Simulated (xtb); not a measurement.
C3H3, charge +1, singlet, geometry from GFN2-xTB (a state made from the parent by changing its charge); GFN2-xTB (xtb).

Here is a job for xtb.
```
$ xtb mol.xyz --gfn 2 --chrg 1 --acc 0.0001 --json

# file mol.xyz
6

C      1.25797872     0.12602999     0.41916556
C      0.09546177     0.00580433     0.03329170
C     -1.16600528    -0.11676867    -0.38853805
H      2.26494815     0.24117708     0.74906539
H     -1.66396864     0.70751037    -0.89936708
H     -1.72559073    -1.03908139    -0.23321361
```

The log (banner, timings and long lists left out):

```
   ID    Z sym.   atoms
    1    6 C      1-3
    2    1 H      4-6

           -------------------------------------------------
          |                Calculation Setup                |
           -------------------------------------------------

           -------------------------------------------------
          |                 G F N 2 - x T B                 |
           -------------------------------------------------

          ...................................................
          :                      SETUP                      :
          :.................................................:
          :  # basis functions                  15          :
          :  # atomic orbitals                  15          :
          :  # shells                            9          :
          :  # electrons                        14          :
          :  max. iterations                   250          :
          :  Hamiltonian                  GFN2-xTB          :
          :  restarted?                      false          :
          :  GBSA solvation                  false          :
          :  PC potential                    false          :
          :  electronic temp.          300.0000000     K    :
          :  accuracy                    0.0001000          :
          :  -> integral cutoff          0.6500000E+02      :
          :  -> integral neglect         0.1000000E-11      :
          :  -> SCF convergence          0.1000000E-09 Eh   :
          :  -> wf. convergence          0.1000000E-07 e    :
          :  Broyden damping             0.4000000          :
          :  net charge                          1          :
          :  unpaired electrons                  0          :
          ...................................................

 iter      E             dE          RMSdq      gap      omega  full diag
   1     -7.5006053 -0.750061E+01  0.103E+01    1.97       0.0  T
   2     -7.4981596  0.244575E-02  0.607E+00    1.48       1.0  T
   3     -7.3306336  0.167526E+00  0.466E+00    2.07       1.0  T
   4     -7.4983487 -0.167715E+00  0.148E+00    1.66       1.0  T
   5     -7.5105230 -0.121743E-01  0.317E-01    1.58       1.0  T
   6     -7.5107932 -0.270178E-03  0.943E-02    1.55       1.0  T
   7     -7.5107863  0.686061E-05  0.665E-02    1.56       1.0  T
   8     -7.5107986 -0.122894E-04  0.894E-03    1.55       4.6  T
   9     -7.5107990 -0.434155E-06  0.153E-03    1.55      26.7  T
  10     -7.5107990 -0.232645E-09  0.634E-04    1.55      64.4  T
  11     -7.5107990 -0.149718E-08  0.725E-05    1.55     563.1  T
  12     -7.5107990 -0.142899E-10  0.421E-05    1.55     969.0  T
  13     -7.5107990 -0.680167E-11  0.642E-06    1.55    6356.0  T
  14     -7.5107990 -0.198064E-12  0.194E-06    1.55   21094.8  T
  15     -7.5107990 -0.799361E-14  0.108E-07    1.55  100000.0  T
  16     -7.5107990  0.710543E-14  0.500E-08    1.55  100000.0  T
  17     -7.5107990 -0.532907E-14  0.785E-10    1.55  100000.0  T

   *** convergence criteria satisfied after 17 iterations ***

         :::::::::::::::::::::::::::::::::::::::::::::::::::::
         ::                     SUMMARY                     ::
         :::::::::::::::::::::::::::::::::::::::::::::::::::::
         :: total energy              -7.317465606472 Eh    ::
         :: gradient norm              0.000603461148 Eh/a0 ::
         :: HOMO-LUMO gap              1.553641764725 eV    ::
         ::.................................................::
         :: SCC energy                -7.510799157715 Eh    ::
         :: -> isotropic ES            0.130526805936 Eh    ::
         :: -> anisotropic ES         -0.028495994860 Eh    ::
         :: -> anisotropic XC          0.021024804263 Eh    ::
         :: -> dispersion             -0.001411611693 Eh    ::
         :: repulsion energy           0.193333551243 Eh    ::
         :: add. restraining           0.000000000000 Eh    ::
         :: total charge               1.000000000000 e     ::
         :::::::::::::::::::::::::::::::::::::::::::::::::::::

           -------------------------------------------------
          |                Property Printout                |
           -------------------------------------------------

    * Orbital Energies and Occupations

         #    Occupation            Energy/Eh            Energy/eV
      -------------------------------------------------------------
         1        2.0000           -0.9231970             -25.1215
         2        2.0000           -0.8914122             -24.2566
         3        2.0000           -0.8064644             -21.9450
         4        2.0000           -0.7879148             -21.4403
         5        2.0000           -0.7637325             -20.7822
         6        2.0000           -0.7593280             -20.6624
         7        2.0000           -0.7031373             -19.1333 (HOMO)
         8                         -0.6460420             -17.5797 (LUMO)
         9                         -0.4658222             -12.6757
        10                         -0.4192948             -11.4096
        11                         -0.1961201              -5.3367
        12                         -0.0942049              -2.5634
        13                          0.0280771               0.7640
        14                          0.1839043               5.0043
        15                          1.0500562              28.5735
      -------------------------------------------------------------
                  HL-Gap            0.0570953 Eh            1.5536 eV
             Fermi-level           -0.6745897 Eh          -18.3565 eV

     #   Z          covCN         q      C6AA      α(0)
     1   6 C        1.909     0.098    28.664     8.646
     2   6 C        1.961     0.123    28.055     8.554
     3   6 C        2.831     0.078    26.258     8.397
     4   1 H        0.927     0.246     0.892     1.477
     5   1 H        0.925     0.228     0.969     1.540
     6   1 H        0.925     0.228     0.969     1.540

 Mol. C6AA /au·bohr⁶  :        349.147355
 Mol. C8AA /au·bohr⁸  :       9016.193931
 Mol. α(0) /au        :         30.152849

Wiberg/Mayer (AO) data.
largest (>0.10) Wiberg bond orders for each atom

 ---------------------------------------------------------------------------
     #   Z sym  total        # sym  WBO       # sym  WBO       # sym  WBO
 ---------------------------------------------------------------------------
     1   6 C    3.690 --     2 C    2.386     4 H    0.920     3 C    0.306
     2   6 C    3.983 --     1 C    2.386     3 C    1.581
     3   6 C    3.708 --     2 C    1.581     6 H    0.904     5 H    0.904
                             1 C    0.306
     4   1 H    0.939 --     1 C    0.920
     5   1 H    0.948 --     3 C    0.904
     6   1 H    0.948 --     3 C    0.904
 ---------------------------------------------------------------------------

Topologies differ in total number of bonds
Writing topology from bond orders to xtbtopo.mol

molecular dipole:
                 x           y           z       tot (Debye)
 q only:       -0.319      -0.023      -0.110
   full:       -0.320      -0.022      -0.111       0.861
molecular quadrupole (traceless):
                xx          xy          yy          xz          yz          zz
 q only:        8.796       1.612      -4.364       5.021      -0.195      -4.432
  q+dip:       11.594       2.217      -5.436       6.760      -0.536      -6.158
   full:        9.128       1.603      -4.909       5.016       0.157      -4.219

           -------------------------------------------------
          | TOTAL ENERGY               -7.317465606472 Eh   |
          | GRADIENT NORM               0.000603461148 Eh/α |
          | HOMO-LUMO GAP               1.553641764725 eV   |
           -------------------------------------------------

normal termination of xtb
```
